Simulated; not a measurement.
The aim was a calculation of F₃Y, charge -1, doublet, at a GFN2-xTB geometry (such geometries of metal compounds can be far from the true shape) (the multiplicity is a formal guess) (core potentials on Y) (a gas-phase anion, which may not be bound at this level) with HF/def2-SV(P).

The input:
Input:
```yaml
crystal:
  periodic: [false, false, false]
  atoms:
    - {symbol: Y, position_ang: [-0.00000000, 0.00000000, 0.00000000]}
    - {symbol: F, position_ang: [-1.62428947, -0.99994694, 0.07133279]}
    - {symbol: F, position_ang: [0.01095985, 1.74950132, -0.76316679]}
    - {symbol: F, position_ang: [1.61332963, -0.74955438, 0.69183400]}
basis:
  gaussian:
    orbitals: def2-SV_P_.json
hamiltonian:
  xc: hf
total_charge: -1
magnetization: {spin_polarized: true, initial_magnetization: 1}
accuracy: tight
```
The basis file holds def2-SV(P) in the JSON format of the Basis Set Exchange.

What the program printed (banner, timings and long lists left out):

```
Error: YAML parse error: error: line 15 column 1: unknown variant `tight`, expected one of low, medium, high
  --> <input>:15:1
   |
13 | total_charge: -1
14 | magnetization: {spin_polarized: true, initial_magnetization: 1}
15 | accuracy: tight
   | ^ unknown variant `tight`, expected one of low, medium, high
```

What went wrong, and how is it mended?

accuracy has a value that isn't offered. The program stops before any SCF cycle: `Error: YAML parse error: error: line 15 column 1: unknown variant 'tight', expected one of low, medium, high`. Mend: low, medium or high.
```diff
 magnetization: {spin_polarized: true, initial_magnetization: 1}
-accuracy: tight
```
The mended run converges to -336.18500 Eh.
